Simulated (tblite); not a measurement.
Species: C₅H₉O₂ (doublet state).
Atom-mapped SMILES: `[CH3:1][O:2][C:3](=[O:4])[C:5]([CH3:6])[CH3:7]` (hydrogens: H8, H9, H10 on C1; H11, H12, H13 on C6; H14, H15, H16 on C7)

Structure used (GFN2-xTB), in Å, numbered top down from 1:
```
atom  x, y, z in Å
C1     2.719    0.149    0.512
O2     1.385    0.495    0.195
C3     0.458   -0.468    0.469
O4     0.769   -1.549    0.946
C5    -0.878   -0.068    0.140
C6    -1.982   -1.023    0.381
C7    -1.160    1.259   -0.452
H8     2.990   -0.800    0.044
H9     3.344    0.955    0.134
H10    2.840    0.048    1.593
H11   -1.586   -1.964    0.752
H12   -2.545   -1.199   -0.538
H13   -2.687   -0.619    1.111
H14   -2.190    1.556   -0.264
H15   -1.012    1.228   -1.535
H16   -0.474    2.008   -0.062
```

Computed with GFN2-xTB (tblite): harmonic, unscaled wavenumbers at the GFN2-xTB geometry, gas phase. Against measured fundamentals such values can be off by several per cent, at times by over 20. One conformer, not necessarily the lowest. Open shells enter through the occupations alone, without spin polarisation, and single modes of such species can be off by tens of per cent.

Harmonic wavenumbers (cm⁻¹): 34.5, 50.7, 89.5, 106.6, 145.4, 190.0, 307.3, 314.4, 326.9, 479.3, 581.8, 650.1, 815.3, 930.1, 960.8, 983.4, 1016.9, 1042.0, 1116.9, 1127.6, 1151.9, 1301.7, 1356.8, 1378.6, 1384.9, 1391.6, 1440.5, 1442.6, 1444.0, 1459.9, 1463.4, 1470.2, 1643.7, 2941.0, 2951.2, 2962.6, 2978.5, 2979.8, 3024.3, 3036.2, 3037.3, 3055.0.

A = 4697, B = 1961, C = 1420 MHz; mass 101.060 u (most abundant isotopes); point group C1, symmetry number 1; spin multiplicity 2.

Problem. Zero-point energy?

Solution. ½Σν̃ = 28283 cm⁻¹ = 338.33 kJ/mol.

Problem. Give the ideal-gas entropy at 350 K and 1 bar in the rigid-rotor, harmonic-oscillator model (classical rotation).

Solution. Translation 169.75, rotation 117.48, vibration 138.57, spin (R ln 2) 5.76: S = 431.6 J/(mol K).

Problem. And Cp and H(350 K) − H(0)?

Solution. Cp = 150.99 J/(mol K), of which vibrations give 117.73 (their classical limit is 42 R = 349.2); H(350 K) − H(0) = 34.59 kJ/mol without the zero-point energy, 22.95 from vibrations.

Problem. How do the functions run with temperature in this model?

Solution. 
```
 T (K)  S (J/(mol K))  Cp (J/(mol K))  H − H(0) (kJ/mol)  G − H(0) (kJ/mol)  ln q(vib)
   150          331.6            94.8              10.21             -39.53       3.84
   250          386.1           121.3              20.99             -75.53       6.44
298.15          408.6           135.3              27.17             -94.67       7.59
   400          452.7           166.1              42.51            -138.57       9.89
   600          530.4           218.2              81.20            -237.05      14.12
   900          629.7           271.1             155.23            -411.55      19.98
```

q(vib) and H(0) count from the zero-point level.

Problem. Blend soft modes into free rotors: weight 1/[1 + (100 cm⁻¹/ν̃)⁴] for the oscillator and the rest for a rotor with moment μB/(μ + B), μ = h/(8π²ν), B = 10⁻⁴⁴ kg m². What vibrational entropy results?

Solution. 121.81 J/(mol K) in place of 138.57, which changes −T·S at 350 K by +5.86 kJ/mol.

Problem. What must be added to the electronic energy to get the Gibbs energy at 350 K and 1 bar?

Solution. ZPE + [H(350 K) − H(0)] − T·S = 338.33 + 34.59 − 151.05 = 221.87 kJ/mol.

Hindered rotation and anharmonicity are outside this model. Other conformers, if any are populated, would add a mixing term that is left out. The structure is chiral; the term R ln 2 for an equal mix with its mirror image is left out.

On one thread, Arm Neoverse V1 (aarch64) (shared host), this took 0.41 s wall. The figure is for the frequency step alone.
